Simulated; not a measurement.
Species: the rutherfordium ion Rf+. Configuration: [Rn] 5f14 6d2 7s1 (not the ground configuration).

Method: Dirac Kohn-Sham, PBE, spin-unpolarised, spherical densities, point nucleus; open shells are shared between the two j in proportion to 2j + 1; computed with a radial shooting solver on a logarithmic mesh with Libxc functionals.

Energy parts (hartree):
part                        energy
total                  -38778.6233
kinetic                 52042.1477
electron-nucleus      -104344.0274
Hartree                 14129.9632
exchange-correlation     -606.7067

Orbitals (lengths in bohr, moments of r in powers of bohr):
orbital  occ.  eigenvalue (hartree)       <r^4>      <r^2>      <r>
1s1/2       2             -5798.756   9.753e-08  0.0001798  0.01119
2s1/2       2             -1137.792  0.00001235   0.002595  0.04609
2p1/2       2             -1100.179   6.779e-06   0.001733  0.03659
2p3/2       4             -835.1968  0.00001647   0.002888  0.04864
3s1/2       2             -298.1176   0.0004408    0.01696   0.1211
3p1/2       2             -281.2586   0.0003658    0.01505   0.1129
3p3/2       4             -218.2576   0.0006949    0.02106   0.1344
3d3/2       4             -193.3814   0.0004256    0.01555   0.1151
3d5/2       6             -181.7185   0.0005053    0.01710   0.1211
4s1/2       2             -81.40955    0.008466    0.07693   0.2607
4p1/2       2             -73.59739    0.008380    0.07566   0.2574
4p3/2       4             -56.19525     0.01469     0.1007   0.2977
4d3/2       4             -44.37952     0.01439    0.09712   0.2904
4d5/2       6             -41.37915     0.01660     0.1045   0.3016
4f5/2       6             -25.81431     0.01470    0.09259   0.2827
4f7/2       8             -24.96184     0.01572    0.09595   0.2880
5s1/2       2             -19.46937      0.1326     0.3084   0.5249
5p1/2       2             -16.18763      0.1511     0.3265   0.5389
5p3/2       4             -11.52618      0.2688     0.4350   0.6224
5d3/2       4              -6.85357      0.3954     0.5147   0.6732
5d5/2       6              -6.17519      0.4658     0.5577   0.7008
5f5/2       6              -0.94770       2.175      1.041   0.9295
5f7/2       8              -0.83818       2.559      1.115   0.9598
6s1/2       2              -3.08948       3.056      1.458    1.142
6p1/2       2              -2.07627       4.770      1.788    1.261
6p3/2       4              -1.32435       10.87      2.670    1.538
6d3/2     0.8              -0.33987       88.94      6.913    2.417
6d5/2     1.2              -0.30172       121.5      8.070    2.610
7s1/2       1              -0.43956       170.3      10.63    3.075

The highest occupied level is 6d5/2 at -8.210 eV. The density falls to 0.001 e/bohr^3 at r = 4.49 bohr.

The calculation behind this took 0.21 s (wall time) on one thread (processor not recorded).
